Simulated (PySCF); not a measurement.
**Ionisation energy of Th⁷⁴⁺ by level of theory**

Th⁷⁴⁺ [Ne] 3s2 3p4 (3P) → Th⁷⁵⁺ [Ne] 3s2 3p3 (4S), as a difference of total energies. All numbers are calculated (PySCF 2.14, scalar relativity by spin-free X2C-1e, in an even-tempered Gaussian basis (17 s from 24 bohr⁻², ratio 2.5; 13 p from 31 bohr⁻², ratio 2.5; 4 d from 120 bohr⁻², ratio 2.7; 4 f from 190 bohr⁻², ratio 2.7)). Correlated levels: outer shells: 1s2 frozen; virtual orbitals above 40 to 60 times the deepest correlated orbital energy dropped. The calculations carry no spin-orbit coupling.

```tsv
method	ionisation energy (eV)
UHF	9796.7
LDA	9798.8
PBE	9801.2
PBE0	9800.6
r2SCAN	9800.5
TPSSh	9801.3
TPSS	9801.6
MP2 (outer shells)	9798.1
SCS-MP2 (outer shells)	9798.1
```

Spin-orbit coupling is strong in these open shells (close to jj coupling). The scalar numbers leave it out and a first-order estimate fails, so it can dominate the gap to the real levels.

The ground level that NIST lists for one species does not belong to the high-spin term computed here, so part of any gap is the choice of state.

Breit and QED terms and the two-electron picture change are absent.

For comparison: 9540 ± 90 eV (theoretical estimate listed by NIST; NIST Atomic Spectra Database, ionization energies).
